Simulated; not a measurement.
Program: an electronic-structure code.

Input file:

```yaml
crystal:
  periodic: [false, false, false]
  atoms:
    - { symbol: Sn, position_ang: [0.017972, -0.098764, -0.082491] }
    - { symbol: Cl, position_ang: [-0.140722, 0.049985, 2.280042] }
    - { symbol: H, position_ang: [1.648253, 0.105333, -0.545522] }
    - { symbol: O, position_ang: [-0.909306, 1.481981, -0.849495] }
    - { symbol: H, position_ang: [-1.82667, 1.564877, -0.552182] }
    - { symbol: H, position_ang: [-0.772426, -1.555212, -0.526952] }
basis:
  gaussian: { orbitals: def2-SVP }
hamiltonian:
  xc: b3lyp
  dispersion: d4
md:
  timestep: 3.0
  n_steps: 25
  ensemble: npt_langevin
  temperature: 3000.0
  initial_velocities: maxwell_boltzmann
  seed: 960577
  pressure: 1.0
```

Command:

```bash
$ dft run input.yaml --threads 1 --pin off --max-ram 2048MiB --backend cpu --events-out ev --progress --plain --runs-dir out
```

Problem. What does the program answer?

Solution. The program refused the input.

```
Error: invalid value for `basis.gaussian`: such a run doesn't read md.pressure; remove what it names
```

The B3LYP-D4/def2-SVP dynamics run behind this (6 atoms in its input) lasted 0.02 s of wall time on one thread of Intel Xeon 6975P-C (Granite Rapids). The host was shared, and the program was a development build.
